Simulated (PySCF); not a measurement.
This PySCF input asks for the NMR shieldings of `[C@@H](C)(F)C[SiH2][SiH2]S[SiH3]`, C3H13FSSi3; the geometry comes from GFN2-xTB.

```python
import basis_set_exchange as bse
import numpy as np
from pyscf import gto, dft
from pyscf.prop import nmr

atoms = """
C    -3.585896    0.847999    0.407519
C    -2.281755    0.077951    0.541727
F    -1.291689    0.973983    0.946884
C    -1.834306   -0.590805   -0.744173
Si   -0.151292   -1.485349   -0.563564
Si    1.447714    0.062051    0.059132
S     3.340482   -0.902212   -0.392020
Si    4.801403    0.472882    0.336515
H    -3.500388    1.586944   -0.386002
H    -3.816961    1.360032    1.338616
H    -4.393636    0.162179    0.170196
H    -2.350710   -0.656194    1.354665
H    -2.608950   -1.296080   -1.040040
H    -1.778315    0.167625   -1.526494
H     0.071838   -2.158886   -1.849998
H    -0.368624   -2.549892    0.431631
H     1.531847    0.409293    1.477675
H     1.468916    1.323911   -0.686417
H     6.060048   -0.190652    0.049971
H     4.578126    0.668749    1.763931
H     4.653228    1.733415   -0.380821
"""
names = dict.fromkeys(["C", "F", "Si", "S", "H"], "pcSseg-1")
basis = {el: gto.basis.parse(bse.get_basis(n, elements=[el], fmt="nwchem")) for el, n in names.items()}
mol = gto.M(atom=atoms, basis=basis, charge=0, verbose=0)
mf = dft.RKS(mol, xc="PBE0")
mf.grids.level = 2
mf.grids.alignment = dft.numint.BLKSIZE   # the property module wants whole blocks of grid points
mf.conv_tol = 1e-9
mf.kernel()

calc = nmr.RKS(mf)   # GIAO
C = mf.mo_coeff
Co = C[:, mf.mo_occ > 0]
resp = mf.gen_response(singlet=True, hermi=2)
def vind(x):   # induced exchange potential for any number of trial vectors
    d = np.einsum("pi,xij,qj->xpq", C, 2 * x.reshape(-1, C.shape[1], Co.shape[1]), Co, optimize=True)
    return np.einsum("xpq,pi,qj->xij", resp(d - d.transpose(0, 2, 1)), C, Co, optimize=True).ravel()
mo1, _ = nmr.rhf.solve_mo1(calc, with_cphf=vind)
sigma = calc.kernel(mo1)
for i, s in enumerate(sigma):   # ppm
    print("%2d %-2s %9.2f" % (i, mol.atom_pure_symbol(i), np.trace(s) / 3))
```

Question: What are the results?

Answer: 
```
 0 C     159.63
 1 C      92.95
 2 F     372.48
 3 C     163.92
 4 Si    421.77
 5 Si    402.09
 6 S     848.04
 7 Si    403.07
 8 H      30.31
 9 H      29.84
10 H      30.64
11 H      26.97
12 H      30.75
13 H      30.62
14 H      27.61
15 H      27.61
16 H      26.98
17 H      27.00
18 H      27.03
19 H      27.14
20 H      27.14
```

These numbers come from an equivalent density-fitted implementation of the same equations, which agrees with the script to about 0.01 ppm for H and up to a few tenths of a ppm for heavy atoms, so last digits may differ.

Question: Turn these shieldings into chemical shifts. References, each an isolated molecule treated in the same way: ¹³C (σref 186.93) and ²⁹Si (σref 349.16) and ¹H (σref 31.72) vs TMS; ¹⁹F (σref 170.95) against CFCl3; CS2 for ³³S (σref 503.73).

Answer: Averaging equivalent atoms: C 1: 94.0; C 0: 27.3; C 3: 23.0; F 2: -201.5; Si 5: -52.9; Si 7: -53.9; Si 4: -72.6; S 6: -344; H 11: 4.75; H 16: 4.74; H 17: 4.72; H 18/19/20: 4.62; H 15: 4.10; H 14: 4.10; H 8/9/10: 1.45; H 13: 1.10; H 12: 0.97 ppm. Unscaled 19F shifts against computed CFCl3 carry errors that often reach 10 to 50 ppm.

Size and cost of the density-fitted run: 229 basis functions, 59 s wall time on 1 thread of an Arm Neoverse V2, shared host; peak memory 1.1 GiB.
